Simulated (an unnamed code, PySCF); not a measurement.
Gas-phase reaction R1 → P1 + P2, each structure at its B3LYP-D3(BJ)/def2-SVP stationary point, reached from a drawn start (curvature not checked).
R1: C18H15S (SMILES c1ccc([S](c2ccccc2)c2ccccc2)cc1), charge 0, multiplicity 2.
P1, C12H10S (SMILES c1ccc(Sc2ccccc2)cc1) (charge 0, multiplicity 1):
| atom | x (Å) | y (Å) | z (Å) |
|---|---|---|---|
| C | 3.6045 | 0.3488 | 1.0188 |
| C | 3.6876 | -0.6276 | 0.0236 |
| C | 2.5359 | -1.2880 | -0.4138 |
| C | 1.2933 | -0.9870 | 0.1612 |
| C | 1.2112 | -0.0158 | 1.1713 |
| C | 2.3620 | 0.6546 | 1.5857 |
| S | -0.1290 | -1.9283 | -0.3674 |
| C | -1.4051 | -0.6844 | -0.4797 |
| C | -2.6898 | -1.0125 | -0.0246 |
| C | -3.7360 | -0.0958 | -0.1614 |
| C | -3.5037 | 1.1579 | -0.7316 |
| C | -2.2187 | 1.4876 | -1.1775 |
| C | -1.1741 | 0.5701 | -1.0657 |
| H | 4.5035 | 0.8724 | 1.3518 |
| H | 4.6523 | -0.8698 | -0.4289 |
| H | 2.5938 | -2.0337 | -1.2096 |
| H | 0.2455 | 0.2143 | 1.6249 |
| H | 2.2896 | 1.4146 | 2.3677 |
| H | -2.8626 | -1.9838 | 0.4441 |
| H | -4.7347 | -0.3607 | 0.1945 |
| H | -4.3195 | 1.8780 | -0.8277 |
| H | -2.0301 | 2.4651 | -1.6284 |
| H | -0.1761 | 0.8241 | -1.4270 |
P2: C6H5 (SMILES [c]1ccccc1), charge 0, multiplicity 2.

| level | reaction energy (kcal/mol) | cost |
|---|---|---|
| HF/cc-pV(D+d)Z | -33.67 | - |
| HF/cc-pV(T+d)Z | -32.18 | - |
| PBE/def2-TZVPP | 0.91 | ×1 |
| PBE-D3(BJ)/def2-TZVPP | 6.77 | ×1 |
| PBE-D4/def2-TZVPP | 7.31 | ×1 |
| r2SCAN/def2-TZVPP | -1.32 | ×1 |
| r2SCAN-D3(BJ)/def2-TZVPP | 1.34 | ×1 |
| r2SCAN-D4/def2-TZVPP | 1.26 | ×1 |
| B3LYP/def2-TZVPP | -10.15 | ×2 |
| B3LYP-D3(BJ)/def2-TZVPP | -0.68 | ×2 |
| B3LYP-D4/def2-TZVPP | -0.55 | ×2 |
| PBE0/def2-TZVPP | -4.02 | ×2 |
| PBE0-D3(BJ)/def2-TZVPP | 1.66 | ×2 |
| PBE0-D4/def2-TZVPP | 1.90 | ×2 |
| wB97X-V/def2-TZVPP | -5.62 | ×3 |
| wB97M-V/def2-TZVPP | -5.15 | ×3 |
| MP2/cc-pV(D+d)Z | -42.44 | ×1 |
| MP2/cc-pV(T+d)Z | -38.99 | ×4 |
| SCS-MP2/cc-pV(D+d)Z | -44.62 | - |
| SCS-MP2/cc-pV(T+d)Z | -41.87 | - |

P less R. No zero-point or thermal terms; singlets are restricted closed shells; open shells are unrestricted. One arrangement of each flexible species, with no search for the lowest.

Frozen-core correlation throughout.

Doubts at one or more of the structures used: a spin-contaminated determinant (HF/cc-pV(D+d)Z, HF/cc-pV(T+d)Z, MP2/cc-pV(D+d)Z, MP2/cc-pV(T+d)Z, SCS-MP2/cc-pV(D+d)Z, SCS-MP2/cc-pV(T+d)Z).

Run with the unnamed code; PySCF for the D3/D4 terms. Each number belongs to the level named beside it.

Costs are rough ratios of core time to PBE/def2-TZVPP (about 7 min over the structures, on one shared machine); a dash marks a level with no comparable run of its own.
